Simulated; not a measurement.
Values are calculated unless marked as measured or tabulated.
The nuclear charge of neutral neptunium is varied continuously with 93 electrons held in [Rn] 5f4 6d1 7s2. Code: a radial shooting solver on a logarithmic mesh with Libxc functionals. Model: Dirac Kohn-Sham, PBEsol, spin-unpolarised, spherical densities, finite nucleus; open shells fill j = l - 1/2 first; Fermi nuclear charge, rms radius 5.7436 fm. By the Hellmann-Feynman theorem dE/dZ = E(electron-nucleus)/Z, the electronic potential at the nucleus (averaged over a nucleus of fixed radius).

\begin{tabular}{lrrrrr}
Z & E (hartree) & E(electron-nucleus)/Z (hartree) & HOMO & e(HOMO) (eV) & <r> HOMO (bohr) \\ \hline
92.8 & -28692.9327 & -799.133 & 6d3/2 & -1.242 & 3.341 \\
92.9 & -28772.9226 & -800.666 & 6d3/2 & -1.854 & 3.233 \\
93 & -28853.0660 & -802.202 & 6d3/2 & -2.498 & 3.141 \\
93.1 & -28933.3630 & -803.738 & 6d3/2 & -3.172 & 3.059 \\
93.2 & -29013.8137 & -805.276 & 6d3/2 & -3.873 & 2.986 \\
93.3 & -29094.4184 & -806.816 & 6d3/2 & -4.600 & 2.921 \\
93.4 & -29175.1770 & -808.358 & 6d3/2 & -5.352 & 2.861 \\
93.5 & -29256.0900 & -809.901 & 6d3/2 & -6.126 & 2.806 \\
93.6 & -29337.1573 & -811.446 & 6d3/2 & -6.922 & 2.756 \\
93.7 & -29418.3793 & -812.994 & 6d3/2 & -7.740 & 2.709 \\
93.8 & -29499.7561 & -814.543 & 6d3/2 & -8.577 & 2.665 \\
93.9 & -29581.2879 & -816.094 & 6d3/2 & -9.434 & 2.624 \\
94 & -29662.9750 & -817.647 & 6d3/2 & -10.310 & 2.585 \\
\end{tabular}

The central difference of E at Z = 93 is -802.202 hartree, to compare with the third column; the second derivative is -15.4 hartree.

Timing: 13 timed runs behind this took 0.17 to 0.25 s of wall time each (median 0.19 s), on one thread (processor not recorded).
